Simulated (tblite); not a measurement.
Input of a run (GFN2-xTB geometry optimisation, gas phase (tblite 0.8.0)), started from a force field or distance geometry:
```
{"job": {"kind": "relax", "xc": "GFN2-xTB", "basis": "xTB"}, "charge": 0, "multiplicity": 1}
C      3.390800     0.801300    -0.321600
C      2.167000     0.045400    -0.002900
C      1.179100    -0.601900     0.289900
Si    -0.306800    -1.569900     0.696100
Si    -2.090700    -0.284600     0.597100
N     -1.821600     1.343700     1.226600
C     -2.767300    -0.294500    -1.107600
N     -3.183400    -0.300300    -2.159400
H      3.074600     1.809000    -0.615100
H      4.099400     0.785000     0.528000
H      3.902400     0.291300    -1.167500
H     -0.374200    -2.755600    -0.165800
H     -0.219300    -2.043600     2.119400
H     -3.139600    -0.909200     1.434600
H     -1.157400     1.871800     0.617200
H     -2.760600     1.821000     1.287200
```

Output (eV, eV/Å):
```
step      E/eV     max force
  0    -593.68177    2.172
  1    -593.78792    4.600
  2    -593.90671    1.220
  3    -593.95544    0.545
  4    -593.98143    0.366
  5    -594.01723    1.032
  6    -594.02038    1.890
  7    -594.04508    0.375
  8    -594.05543    0.254
  9    -594.06932    0.567
 10    -594.07861    0.455
 11    -594.08602    0.189
 12    -594.09045    0.131
 13    -594.09342    0.187
 14    -594.09535    0.132
 15    -594.09708    0.096
 16    -594.09890    0.130
 17    -594.10068    0.170
 18    -594.10223    0.129
 19    -594.10347    0.093
 20    -594.10450    0.078
 21    -594.10543    0.103
 22    -594.10617    0.088
 23    -594.10669    0.048
 24    -594.10709    0.060
 25    -594.10748    0.071
 26    -594.10793    0.088
 27    -594.10845    0.082
 28    -594.10896    0.068
 29    -594.10946    0.069
 30    -594.11008    0.084
 31    -594.11092    0.093
 32    -594.11189    0.082
 33    -594.11269    0.071
 34    -594.11318    0.057
 35    -594.11353    0.060
 36    -594.11392    0.054
 37    -594.11437    0.048
 38    -594.11476    0.048
 39    -594.11504    0.050
 40    -594.11527    0.054
 41    -594.11551    0.050
 42    -594.11577    0.056
 43    -594.11598    0.047
 44    -594.11612    0.023
 45    -594.11619    0.023
 46    -594.11627    0.022
 47    -594.11636    0.030
 48    -594.11647    0.027
 49    -594.11658    0.022
 50    -594.11670    0.025
 51    -594.11681    0.028
 52    -594.11691    0.027
 53    -594.11700    0.023
 54    -594.11708    0.024
 55    -594.11719    0.026
 56    -594.11731    0.031
 57    -594.11740    0.024
 58    -594.11748    0.026
 59    -594.11756    0.025
 60    -594.11766    0.036
 61    -594.11778    0.038
 62    -594.11790    0.024
 63    -594.11799    0.039
 64    -594.11804    0.023
 65    -594.11812    0.040
 66    -594.11822    0.040
 67    -594.11840    0.022
 68    -594.11844    0.010
 69    -594.11847    0.016
 70    -594.11849    0.026
 71    -594.11854    0.025
 72    -594.11860    0.022
 73    -594.11865    0.017
 74    -594.11869    0.021
 75    -594.11874    0.025
 76    -594.11880    0.031
 77    -594.11888    0.029
 78    -594.11896    0.018
 79    -594.11902    0.018
 80    -594.11907    0.020
 81    -594.11914    0.031
 82    -594.11922    0.034
 83    -594.11930    0.025
 84    -594.11937    0.029
 85    -594.11945    0.033
 86    -594.11958    0.033
 87    -594.11972    0.032
 88    -594.11982    0.022
 89    -594.11987    0.017
 90    -594.11990    0.016
 91    -594.11994    0.015
 92    -594.12000    0.022
 93    -594.12005    0.016
 94    -594.12007    0.013
 95    -594.12009    0.012
 96    -594.12011    0.012
 97    -594.12015    0.017
 98    -594.12019    0.018
 99    -594.12023    0.011
100    -594.12024    0.007
```

**Question.** Summarise the run.

**Answer.** The energy falls by 0.438 eV over 100 L-BFGS steps, the largest force on an atom goes from 2.17 to 0.007 eV/Å, and the atoms move by 0.205 Å rms after alignment. The bond that changes most is Si4–Si5 (SiH2 silicon to SiH silicon), which lengthens by 0.110 Å. Bonds longer at the end by more than 0.005 Å: 4 of 15; shorter: 10. Among the angles that change most is Si5–N6–H16, from 107.6° to 120.4°. Among the dihedrals that turn most is Si4–Si5–N6–H15, from 67° to 35°. The energy never rose by more than 1e-5 eV on the way. The first step brought 24 % of the lowering.

**Question.** What are the final bond lengths?

**Answer.** C1–C2 1.446 Å, C2≡C3 1.206 Å, C3–Si4 1.846 Å, Si4–Si5 2.311 Å, Si5–N6 1.722 Å, Si5–C7 1.881 Å, C7≡N8 1.147 Å, C1–H9 1.090 Å, C1–H10 1.090 Å, C1–H11 1.090 Å, Si4–H12 1.469 Å, Si4–H13 1.471 Å, Si5–H14 1.469 Å, N6–H15 1.007 Å, N6–H16 1.007 Å. Numbering counts from 1 in the input's order; the species is `C(#N)[Si@@H]([SiH2]C#CC)N`.

Time: 0.8 s. Hardware: an Arm Neoverse V1 with one thread, shared host.

GFN2-xTB frequencies show an imaginary mode (22i cm⁻¹), so the point is no minimum at that level.

These are computed values.
